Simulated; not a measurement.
Program: an electronic-structure code. Geometries: PBE0-D4/def2-TZVP. ΔE: electronic, gas phase. CBS: MP2 limit from def2 TZ/QZ plus the TZ coupled-cluster correction, frozen cores. Functionals use def2-TZVPP. B3LYP here is the variant with VWN-RPA as its local correlation; programs differ in this. For Ge outer-core shells are correlated without core-valence functions, which leaves a few kJ/mol of doubt a bond. Scalar relativity is left out up to krypton. One conformer a species, not always the lowest.

`[SiH3][GeH2][CH2]S` + `BB1CC1` → `[SiH3]BB1CC1` + `S[CH2][GeH3]`  (formal exchange of groups at the Si–Ge bond)

| level | ΔE (kcal/mol) | difference from CCSD(T)/CBS |
| --- | --- | --- |
| r2SCAN-D4 | 3.5 | -1.2 |
| PBE0-D4 | 4.2 | -0.5 |
| B3LYP-D4 | 4.7 | 0.0 |
| B2PLYP | 4.4 | -0.3 |
| PBE | 2.9 | -1.8 |
| PBE0 | 3.8 | -0.9 |
| B3LYP | 4.0 | -0.7 |
| HF/def2-TZVPP | 5.7 | 1.0 |
| MP2/def2-TZVPP | 5.3 | 0.6 |
| CCSD/def2-TZVPP | 4.8 | 0.1 |
| CCSD(T)/def2-TZVPP | 4.4 | -0.3 |
| MP2/def2-QZVPP | 5.4 | 0.7 |
| SCS-MP2/def2-QZVPP | 5.2 | 0.5 |
| HF/CBS(def2) | 5.4 | 0.7 |
| MP2/CBS(def2) | 5.6 | 0.9 |
| CCSD/CBS(def2) | 5.1 | 0.4 |
| CCSD(T)/CBS | 4.7 | 0 |

Largest T1 diagnostic among the species: 0.016.

From PBE to PBE0 (25 % exact exchange), in def2-TZVPP and without D4, ΔE moves by +0.9 kcal/mol. The D4 term adds +0.8 kcal/mol with B3LYP and +0.4 kcal/mol with PBE0; it sums over pairs of atoms, weighted by their polarisabilities, and B3LYP, whose exchange is more repulsive, gets the larger term.

CCSD(T)/CBS has its own doubt, a few kJ/mol and more with outer-core shells, so smaller differences from it don't rank the levels.

Wall times of runs on species here (9 to 13 atoms): PBE0-D4/def2-TZVPP single point (4 runs), 2.3 to 4.4 s each; B3LYP-D4/def2-TZVPP single point (4 runs), 3.4 to 7 s each; PBE0-D4/def2-TZVP relaxation (4 runs), 15 to 40 s each; CCSD(T)/def2-TZVPP single point (4 runs), 48 s to 3.5 min each. They ran on 2 to 4 threads of various AMD EPYC and Arm Neoverse processors. The hosts were shared with other jobs. The program was a development build.
